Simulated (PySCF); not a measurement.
Magnetisability: `C[S](C)->[Al]([CH3])([CH3])[CH3]`, C₅H₁₅AlS

Geometry:
```csv
atom,x (Å),y (Å),z (Å)
Al1,-0.410,0.111,-0.994
S2,-0.548,0.012,1.589
C3,0.804,1.174,1.913
C4,0.348,-1.554,1.747
H5,1.574,1.067,1.156
H6,1.202,0.987,2.906
H7,0.377,2.171,1.868
H8,1.033,-1.675,0.912
H9,0.879,-1.564,2.694
H10,-0.395,-2.344,1.732
C11,1.577,0.085,-1.327
H12,1.684,-0.296,-2.351
H13,2.263,-0.520,-0.725
H14,2.000,1.097,-1.355
C15,-1.333,1.883,-1.099
H16,-1.558,2.146,-2.138
H17,-0.761,2.729,-0.700
H18,-2.297,1.890,-0.576
C19,-1.437,-1.588,-1.254
H20,-1.842,-1.622,-2.272
H21,-2.304,-1.680,-0.589
H22,-0.856,-2.510,-1.138
```

Computed, not measured: PySCF, GIAO LDA/def2-SVP magnetisability, rotational g tensor and spin-rotation constants, non-relativistic, gas phase. Geometry: GFN2-xTB.

Problem. What are the magnetisability and the molar susceptibility?

Solution. Isotropic -1848 × 10⁻³⁰ J/T², or -111.3 × 10⁻⁶ cm³/mol; principal values -1887, -1867, -1791 × 10⁻³⁰ J/T², anisotropy 88 × 10⁻³⁰ J/T² (root of half the summed squared differences of the principal values). The susceptibility is in cgs units.

Problem. Split it along the inertial axes a, b, c into diamagnetic and paramagnetic parts about the centre of mass, with the quadrupole moment.

Solution. 
```csv
axis,χ (10⁻⁶ cm³/mol),diamagnetic (10⁻⁶ cm³/mol),paramagnetic (10⁻⁶ cm³/mol),summed x² of all electrons (Å²),quadrupole Θ (D Å)
a,-109.8,-879.2,769.3,183.2,+5.24
b,-113.2,-1153.1,1039.9,118.6,+0.39
c,-110.9,-1280.6,1169.7,88.6,-5.62
```
Anisotropies 2χaa − χbb − χcc = +4.5 and 2χbb − χaa − χcc = -5.7 × 10⁻⁶ cm³/mol. Θ is traceless in Buckingham's convention.

Problem. And the rotational g tensor?

Solution. 
```
axis  rotational constant (GHz)        g  nuclear part  electronic part
   a                     1.7786  -0.0013        0.6415          -0.6428
   b                     1.2248  +0.0027        0.6011          -0.5984
   c                     1.0994  +0.0031        0.6072          -0.6041
```
Asymmetric top; isotopes 27Al, 12C, 1H, 32S; no vibrational averaging.

Timing: the PySCF run behind this (22 atoms in its input) needed 51 s of wall time on one thread of Intel Xeon Platinum 8259CL, with a peak memory of 0.7 GiB. The host was shared with other jobs, which can slow a run.
